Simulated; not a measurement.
U LI, configuration [Kr] 4d6.

Method: Dirac Kohn-Sham, LB94 model potential, spin-unpolarised, spherical densities, finite nucleus; open shells fill j = l - 1/2 first; Fermi nuclear charge, rms radius 5.8571 fm; computed with a radial shooting solver on a logarithmic mesh with Libxc functionals.

Energy parts (hartree):
part                   energy
kinetic            32603.4541
electron-nucleus  -63963.9663
Hartree             5439.1936
(The LB94 potential has no energy functional, so no total or exchange-correlation energy is given.)

Orbitals (lengths in bohr, moments of r in powers of bohr; <r^-3> diverges for s and p1/2):
[
 {"orbital": "1s1/2", "occ.": "2", "eigenvalue (hartree)": "-4355.655", "<r^-3>": "-", "<1/r>": "122.5", "small-component weight": "1.27e-01"},
 {"orbital": "2s1/2", "occ.": "2", "eigenvalue (hartree)": "-889.8051", "<r^-3>": "-", "<1/r>": "31.01", "small-component weight": "3.01e-02"},
 {"orbital": "2p1/2", "occ.": "2", "eigenvalue (hartree)": "-862.8170", "<r^-3>": "-", "<1/r>": "31.04", "small-component weight": "3.03e-02"},
 {"orbital": "2p3/2", "occ.": "4", "eigenvalue (hartree)": "-721.1171", "<r^-3>": "35550", "<1/r>": "22.83", "small-component weight": "2.56e-02"},
 {"orbital": "3s1/2", "occ.": "2", "eigenvalue (hartree)": "-292.1964", "<r^-3>": "-", "<1/r>": "11.39", "small-component weight": "1.05e-02"},
 {"orbital": "3p1/2", "occ.": "2", "eigenvalue (hartree)": "-279.8516", "<r^-3>": "-", "<1/r>": "11.32", "small-component weight": "1.05e-02"},
 {"orbital": "3p3/2", "occ.": "4", "eigenvalue (hartree)": "-246.5408", "<r^-3>": "9041", "<1/r>": "9.163", "small-component weight": "9.15e-03"},
 {"orbital": "3d3/2", "occ.": "4", "eigenvalue (hartree)": "-226.8674", "<r^-3>": "1607", "<1/r>": "9.046", "small-component weight": "8.99e-03"},
 {"orbital": "3d5/2", "occ.": "6", "eigenvalue (hartree)": "-220.0630", "<r^-3>": "1238", "<1/r>": "8.612", "small-component weight": "8.66e-03"},
 {"orbital": "4s1/2", "occ.": "2", "eigenvalue (hartree)": "-132.1614", "<r^-3>": "-", "<1/r>": "5.308", "small-component weight": "4.47e-03"},
 {"orbital": "4p1/2", "occ.": "2", "eigenvalue (hartree)": "-126.6488", "<r^-3>": "-", "<1/r>": "5.239", "small-component weight": "4.41e-03"},
 {"orbital": "4p3/2", "occ.": "4", "eigenvalue (hartree)": "-116.0354", "<r^-3>": "2969", "<1/r>": "4.483", "small-component weight": "3.94e-03"},
 {"orbital": "4d3/2", "occ.": "4", "eigenvalue (hartree)": "-107.3933", "<r^-3>": "527.4", "<1/r>": "4.372", "small-component weight": "3.80e-03"},
 {"orbital": "4d5/2", "occ.": "2", "eigenvalue (hartree)": "-105.2343", "<r^-3>": "399.2", "<1/r>": "4.218", "small-component weight": "3.69e-03"},
 {"orbital": "5s1/2", "occ.": "0", "eigenvalue (hartree)": "-75.46100", "<r^-3>": "-", "<1/r>": "3.008", "small-component weight": "2.38e-03"},
 {"orbital": "5p1/2", "occ.": "0", "eigenvalue (hartree)": "-72.81755", "<r^-3>": "-", "<1/r>": "2.965", "small-component weight": "2.34e-03"},
 {"orbital": "5p3/2", "occ.": "0", "eigenvalue (hartree)": "-68.20822", "<r^-3>": "1323", "<1/r>": "2.644", "small-component weight": "2.17e-03"}
]

The highest occupied level is 4d5/2 at -2863.6 eV. Summed over all electrons, <r^2> = 1.967 bohr^2, which gives a Langevin (diamagnetic) susceptibility term of -1.56 x 10^-6 cm^3/mol. For comparison, the ionisation energy in NIST's Atomic Spectra Database is 2867 eV (theoretical). In exact Kohn-Sham theory the highest level is minus the ionisation energy; the functional's error, spin-orbit coupling or QED terms that a run lacks, the filling of open shells and the uncertainty of a tabulated value can all part the two. The density falls to 0.001 e/bohr^3 at r = 0.87 bohr. The electron density at the nucleus is 6.14e+06 e/bohr^3.

Beside tabulated values, note that spin-unpolarised runs miss the spin-polarisation part of the exchange energy of open shells.

Run time: the calculation behind this needed 0.22 s (wall time) on one thread (processor not recorded).
